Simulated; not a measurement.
Species: Mo IV. Configuration: [Kr] 4d3.

Calculated with a radial shooting solver on a logarithmic mesh with Libxc functionals: Dirac Kohn-Sham, PBE, spin-unpolarised, spherical densities, finite nucleus; open shells are shared between the two j in proportion to 2j + 1; Fermi nuclear charge, rms radius 4.4091 fm.

Energy parts (hartree):
| part | energy |
|---|---|
| total | -4047.34089 |
| kinetic | 4196.79829 |
| electron-nucleus | -9732.59286 |
| Hartree | 1611.20465 |
| exchange-correlation | -122.75096 |

Orbitals (lengths in bohr, moments of r in powers of bohr; <r^-3> diverges for s and p1/2):
| orbital | occ. | eigenvalue (hartree) | <r^-3> |
|---|---|---|---|
| 1s1/2 | 2 | -729.3000 | - |
| 2s1/2 | 2 | -104.0234 | - |
| 2p1/2 | 2 | -95.79212 | - |
| 2p3/2 | 4 | -91.87621 | 2397 |
| 3s1/2 | 2 | -18.70583 | - |
| 3p1/2 | 2 | -15.57380 | - |
| 3p3/2 | 4 | -14.92883 | 400.0 |
| 3d3/2 | 4 | -9.39390 | 58.37 |
| 3d5/2 | 6 | -9.27175 | 55.64 |
| 4s1/2 | 2 | -3.53750 | - |
| 4p1/2 | 2 | -2.63724 | - |
| 4p3/2 | 4 | -2.54231 | 59.05 |
| 4d3/2 | 1.2 | -1.21541 | 5.171 |
| 4d5/2 | 1.8 | -1.20486 | 4.915 |
| 5s1/2 | 0 | -0.98092 | - |
| 5p1/2 | 0 | -0.76942 | - |
| 5p3/2 | 0 | -0.75477 | 9.191 |

The highest occupied level is 4d5/2 at -32.786 eV. The electron density at the nucleus is 9.086e+04 e/bohr^3. Summed over all electrons, <r^2> = 25.87 bohr^2, which gives a Langevin (diamagnetic) susceptibility term of -20.5 x 10^-6 cm^3/mol.

Cost: the calculation behind this took 0.11 s of wall time on one thread (processor not recorded).
